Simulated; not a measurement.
Program: an electronic-structure code. Geometries: PBE0-D4/def2-TZVP. ΔE: electronic, gas phase. CCSD(T)/CBS is the MP2 limit (def2-TZVPP, def2-QZVPP) plus CCSD(T) − MP2 in def2-TZVPP, frozen cores. This one scheme is used for every species. DFT in def2-TZVPP. B3LYP here is the variant with VWN-RPA as its local correlation; programs differ in this. For Ge outer-core shells are correlated without core-valence functions, which leaves a few kJ/mol of doubt a bond. Scalar relativity is left out up to krypton. Each species was taken in one conformer, which may not be the lowest.

`[NH2][Ge]([NH2])([NH2])[NH2]` + CH₄ → `[CH3][Ge]([NH2])([NH2])[NH2]` + NH₃  (formal exchange of groups at a Ge–N bond)

Is it downhill or uphill in electronic energy at CCSD(T)/CBS, and by how much? (An estimate is asked.)

The calculation gave: Uphill: ΔE = +33.3 kJ/mol.

What do these levels give: PBE-D4, PBE0-D4, B3LYP-D4, PBE0, HF/def2-QZVPP, MP2/CBS(def2)? (An estimate is asked.)

The calculation gave: PBE-D4 30.1, PBE0-D4 31.9, B3LYP-D4 35.9, PBE0 32.3, HF/def2-QZVPP 44.6, MP2/CBS(def2) 34.2 kJ/mol.

Largest T1 diagnostic among the species: 0.010.

In def2-TZVPP, CCSD(T) changes the Hartree–Fock value by −10.6 kJ/mol (the triples alone add −0.7 kJ/mol) and MP2 changes it by −9.7 kJ/mol.

Wall times of runs on species here (4 to 14 atoms): PBE0-D4/def2-TZVPP single point (4 runs), 0.25 to 11 s each on 2 threads, plus one NVIDIA H100 GPU for 2 of the runs; PBE0-D4/def2-TZVP relaxation (4 runs), 0.85 to 26 s each on 2 threads, plus one NVIDIA H100 GPU for 2 of the runs. The processor was AMD EPYC 7R13 (where recorded). Some hosts and some GPUs were shared with other jobs. The program was a development build.
